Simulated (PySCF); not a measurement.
# Cu(hfac)(C2H2): computed shieldings and shifts

Cu(hfac)(C2H2), C7H3CuF6O2, point group C1.

Geometry (Å), atoms numbered from 1 in this order:
```xyz
19

Cu   -0.548   -1.755    0.420
O     1.132   -1.021   -0.264
C     1.295    0.200   -0.485
C     2.706    0.544   -0.989
F     3.020   -0.221   -2.029
F     3.596    0.320   -0.024
F     2.821    1.817   -1.365
C     0.381    1.248   -0.313
C    -0.920    1.041    0.163
C    -1.842    2.261    0.324
F    -2.913    2.124   -0.453
F    -1.242    3.406    0.001
F    -2.253    2.353    1.585
O    -1.469   -0.035    0.492
H     0.692    2.260   -0.559
C    -1.646   -3.278    1.020
C    -0.523   -3.704    0.696
H    -2.671   -3.211    1.360
H     0.319   -4.356    0.505
```

GIAO calculations in PySCF on the PBE0-D3(BJ)/def2-SVP structure: isolated species, non-relativistic, equivalent atoms averaged; basis pcSseg-1 (pcSseg-2 on Cu).

**Question.** Give the isotropic shieldings (ppm) with B3LYP, PBE, PBE0.

**Answer.** 
| atoms | environment | B3LYP | PBE | PBE0 |
| --- | --- | --- | --- | --- |
| Cu1 | Cu bonded to 2 C, 2 O | -37 | -279 | -13 |
| F5/F6/F7/F11/F12/F13 | fluorine bonded to C | 264.4 | 251.5 | 268.3 |
| O2/O14 | oxygen bonded to C, Cu | -6.4 | -5.7 | -0.9 |
| C3/C9 | carbon bonded to 2 C, O | -6.9 | 0.4 | -1.0 |
| C4/C10 | carbon bonded to C, 3 F | 54.5 | 52.2 | 61.8 |
| C8 | carbon bonded to 2 C, H | 85.6 | 85.7 | 91.0 |
| C16/C17 | carbon bonded to C, Cu, H | 90.3 | 87.0 | 94.7 |
| H15 | hydrogen on a carbon bonded to 2 C | 24.99 | 24.72 | 24.78 |
| H18/H19 | hydrogen on a carbon bonded to C, Cu | 26.28 | 25.77 | 26.12 |
| HOMO–LUMO gap (eV) | – | 4.73 | 3.05 | 5.14 |

**Question.** And the chemical shifts, against references computed in the same way?

**Answer.** 
```
               atoms  nucleus, reference  B3LYP     PBE   PBE0
F5/F6/F7/F11/F12/F13          ¹⁹F, CFCl3  -92.5  -106.8  -91.0
              O2/O14            ¹⁷O, H2O  340.5   340.3  335.5
               C3/C9            ¹³C, TMS  186.1   179.6  185.4
              C4/C10            ¹³C, TMS  124.8   127.8  122.6
                  C8            ¹³C, TMS   93.6    94.3   93.4
             C16/C17            ¹³C, TMS   88.9    93.0   89.7
                 H15             ¹H, TMS   6.39    6.48   6.49
             H18/H19             ¹H, TMS   5.10    5.43   5.14
```

**Question.** Which part of the shielding of Cu1 depends on the functional?

**Answer.** Diamagnetic: B3LYP 2410, PBE 2408, PBE0 2410 ppm; paramagnetic: B3LYP -2447, PBE -2687, PBE0 -2423 ppm. The diamagnetic part, set mainly by inner electrons, hardly moves; the paramagnetic part goes with low-lying magnetically allowed excitations and carries the spread.

Unscaled 19F shifts against computed CFCl3 carry errors that often reach 10 to 50 ppm. Unscaled 17O shifts of doubly bonded oxygen tend to come out too high, by tens of ppm or more. Experimental scales use liquid or dissolved standards, which lie at an offset from isolated H2O (liquid H2O: subtract about 36 ppm).

Wall times with 19 atoms in the input: B3LYP/pcSseg-1 Cu:pcSseg-2 NMR shielding, 69 s; PBE/pcSseg-1 Cu:pcSseg-2 NMR shielding, 80 s; PBE0/pcSseg-1 Cu:pcSseg-2 NMR shielding, 92 s. They ran on 2 threads of Intel Xeon 6975P-C. The times give a sense of scale, and aren't a controlled comparison. The hosts were shared, so the times are rough.
